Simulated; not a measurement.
Results at the PBE0-D4/def2-TZVP geometry: LUMO energy (PBE/def2-TZVPP) -0.12 eV; HOMO energy (ωB97M-V/def2-TZVPP) -8.78 eV; LUMO energy (PBE0/def2-TZVPP) 0.70 eV.

Each molecule was computed in one conformer, which needn't be the lowest.

(1) Which molecule gave them?
A. `CC[N]([GeH3])[SiH](C)C`
B. `[SiH3]N(c1ccccc1)c1ccccc1`
C. `CCN`
D. `BN(C=C)[SiH2]Cl`

## Answers

(1) A. The others give `CCN`: 0.28, -9.24, 1.09; `[SiH3]N(c1ccccc1)c1ccccc1`: -1.42, -7.94, -0.53; `BN(C=C)[SiH2]Cl`: -1.81, -9.44, -0.85.

Wall-clock times of runs on species here: PBE0-D4/def2-TZVP vibrational analysis (2 runs), 47 s to 3.5 min each. They ran on 2 to 4 threads of Intel Xeon Platinum 8488C (where recorded). Some shared hosts; development build.
